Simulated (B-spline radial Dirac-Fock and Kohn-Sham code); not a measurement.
**What relativity does to the binding energies of Np²⁰⁺**

System: the Np²⁰⁺ ion, [Xe] 4f14 5d5.

Both columns are ΔSCF binding energies of the configuration average from a radial finite-basis atomic code: non-relativistic Hartree-Fock with a point nucleus, and Dirac-Fock with a finite nucleus and the Coulomb interaction alone, averaged over the two j levels with weights 2j+1.

```
shell  Hartree-Fock (eV)  Dirac-Fock (eV)  shift (eV)  shift (%)
   1s           103788.0         119884.9   +16096.88     +15.51
   2s            18541.7          22993.7    +4452.04     +24.01
   2p            17933.8          19470.2    +1536.43      +8.57
   3s             5069.2           6219.4    +1150.19     +22.69
   3p             4772.3           5215.6     +443.28      +9.29
   3d             4223.7           4196.7      -26.97      -0.64
   4s             1634.6           1952.0     +317.34     +19.41
   4p             1495.8           1614.0     +118.24      +7.91
   4d             1238.3           1229.5       -8.76      -0.71
   4f              881.6            845.0      -36.56      -4.15
   5s              665.9            753.4      +87.43     +13.13
   5p              604.8            635.7      +30.90      +5.11
   5d              502.5            499.5       -2.93      -0.58
```

Relativity binds 1s, 2s, 2p, 3s, 3p, 4s, 4p, 5s, 5p more strongly, among those listed most of all 2s in relative terms, and 3d, 4d, 4f, 5d more weakly, because the contracted s and p shells screen the nucleus better.

Values without a named source are computed, but for edge energies of neutral atoms, which are taken from tables.
